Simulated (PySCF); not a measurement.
A calculated (PBEsol, PySCF 2.14, aug-cc-pVQZ-DK3, the spin-free X2C one-electron Hamiltonian (Gaussian nucleus)) atom or ion has these occupied shells.

| shell | electrons | orbital energy (eV) | rms radius, mean of both spins (bohr) |
| --- | --- | --- | --- |
| 1s α | 1 | -98097.5 | 0.0170 |
| 1s β | 1 | -98097.5 | 0.0170 |
| 2s α | 1 | -17879.0 | 0.0684 |
| 2s β | 1 | -17879.0 | 0.0684 |
| 2p α | 3 | -15269.4 | 0.0635 |
| 2p β | 3 | -15269.4 | 0.0635 |
| 3s α | 1 | -4401.1 | 0.174 |
| 3s β | 1 | -4401.1 | 0.174 |
| 3p α | 3 | -3658.5 | 0.178 |
| 3p β | 3 | -3658.4 | 0.178 |
| 3d α | 5 | -2902.3 | 0.163 |
| 3d β | 5 | -2902.3 | 0.163 |
| 4s α | 1 | -1063.7 | 0.379 |
| 4s β | 1 | -1063.7 | 0.379 |
| 4p α | 3 | -818.73 | 0.406 |
| 4p β | 3 | -818.67 | 0.406 |
| 4d α | 5 | -537.27 | 0.428 |
| 4d β | 5 | -537.21 | 0.428 |
| 4f α | 7 | -236.04 | 0.442 |
| 4f β | 7 | -235.98 | 0.442 |
| 5s α | 1 | -220.41 | 0.816 |
| 5s β | 1 | -220.27 | 0.816 |
| 5p α | 3 | -148.28 | 0.921 |
| 5p β | 3 | -148.13 | 0.921 |
| 5d α | 5 | -65.970 | 1.15 |
| 5d β | 5 | -65.658 | 1.15 |
| 6s α | 1 | -40.984 | 1.91 |
| 6s β | 1 | -39.575 | 1.91 |
| 6p α | 3 | -25.728 | 2.37 |
| 6p β | 1 | -24.194 | 2.37 |

Task: Name the element and its charge.

Result: Rn²⁺ (radon, charge +2), in [Xe] 4f14 5d10 6s2 6p4, high-spin 3P determinant.
